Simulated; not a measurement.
Reactions of `[SiH3]C=CI`.

Gas-phase electronic energies from the program, PBE0-D4/def2-TZVP geometries. CCSD(T)/CBS is the MP2 limit (def2-TZVPP, def2-QZVPP) plus CCSD(T) − MP2 in def2-TZVPP, frozen cores. This one scheme is used for every species, atoms too. Double bonds are as drawn, so ΔE can hold a change between cis and trans. DFT in def2-TZVPP. No spin–orbit coupling; open shells (•) take unrestricted orbitals. Spin–orbit coupling would lower the free atoms: a little for C, Si; strongly for I. Elements past krypton have def2 core potentials. Bonds to Br, I, Se, Sn are less sure, by a few kJ/mol each and by 10 to 20 or more in all where they break to atoms, as the def2 sets lack core-valence functions. Scalar relativity is left out up to krypton. One conformer a species, not always the lowest.

| reaction | HF/CBS(def2) (kcal/mol) | r2SCAN-D4 (kcal/mol) | ωB97M-V (kcal/mol) | PBE0-D4 (kcal/mol) |
| --- | --- | --- | --- | --- |
| `[SiH3]/C=C/I` → `C=CI` + `[SiH2]` | 52.8 | 62.7 | 56.3 | 60.5 |
| `[SiH3]/C=C/I` + `NN[SiH3]` → `NN([SiH3])[SiH3]` + `C=CI` | -12.7 | -10.7 | -11.7 | -10.0 |
| `[SiH3]/C=C/I` + H₂S → `[SiH3]/C=C\S` + HI | 1.0 | -1.5 | -0.7 | -1.5 |
| `[SiH3]/C=C/I` + `[OH][SnH3]` → `[SiH3][O][SnH3]` + `C=CI` | -29.8 | -22.9 | -23.9 | -21.6 |
| `[SiH3]/C=C/I` + HBr → `Br/C=C/I` + SiH₄ | 14.4 | 13.7 | 13.9 | 13.5 |
| `[SiH3]/C=C/I` + `ClB[SeH]` → `[SiH3][Se]BCl` + `C=CI` | -12.7 | -12.0 | -12.3 | -12.6 |
| `[SiH3]/C=C/I` + `O[Si]Br` → `[SiH3]O[Si]Br` + `C=CI` | -27.0 | -20.9 | -21.9 | -19.8 |
| `[SiH3]/C=C/I` → 2 C• + 5 H• + I• + Si• | 539.2 | 732.3 | 729.4 | 731.7 |
| `[SiH3]/C=C/I` + `NC[SiH2]S` → `NC[SiH2]S[SiH3]` + `C=CI` | -11.9 | -14.2 | -13.8 | -14.6 |
| `[SiH3]/C=C/I` + `B[SiH](O)[SiH3]` → `B[SiH]([SiH3])O[SiH3]` + `C=CI` | -29.2 | -22.5 | -23.5 | -21.5 |

Give the CCSD(T)/CBS values in the same order. (An estimate is asked.)

The program gave: 57.7, -11.8, 1.1, -24.0, 14.1, -12.6, -22.2, 732.7, -13.7, -23.6 kcal/mol.

Largest T1 diagnostic: 0.014, for `[SiH2]`.

Wall-clock times of runs on species here (2 to 14 atoms): PBE0-D4/def2-TZVPP single point (21 runs), 0.25 to 9.6 s each on 2 to 4 threads, plus one NVIDIA H100 GPU for one of the runs; PBE0-D4/def2-TZVP vibrational analysis (16 runs), 0.9 s to 3.1 min each on 2 to 4 threads. They ran on various AMD EPYC, Arm Neoverse and Intel Xeon processors (where recorded). Some hosts and some GPUs were shared, so the times are rough. The program was a development build.
